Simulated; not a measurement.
Species: CH5OSi, charge 0, doublet. CH5OSi (SMILES O[CH][SiH3], doublet).
B3LYP-D3(BJ)/def2-TZVP minimum from the program:
```
C
O 1 1.3683
H 2 0.9640 1 110.60
H 1 1.0850 2 116.50 3 0.00
Si 1 1.8428 4 124.41 2 -180.00
H 5 1.4815 1 106.66 4 0.00
H 5 1.4855 6 109.49 1 121.41
H 5 1.4855 6 109.49 7 117.17
```
Charge 0, spin multiplicity 2.

Total energies in cc-pV(D+d)Z, 19 correlated electrons, 7 frozen orbitals. UHF or UKS for unpaired electrons; spin-orbit terms are left out. Cores are frozen in correlated methods. No relativity.

```csv
method,program,energy (Eh),minus CCSDT(Q) (mEh)
HF,unnamed code,-404.52878,464.47
MP2,unnamed code,-404.93611,57.15
CCSD,unnamed code,-404.98039,12.87
CCSD(T),unnamed code,-404.99127,1.98
CCSDT(Q),unnamed code,-404.99325,0.00
```

Rough core times of the program's runs on a shared machine: CCSD(T) under 20 s, CCSDT(Q) 10 min.
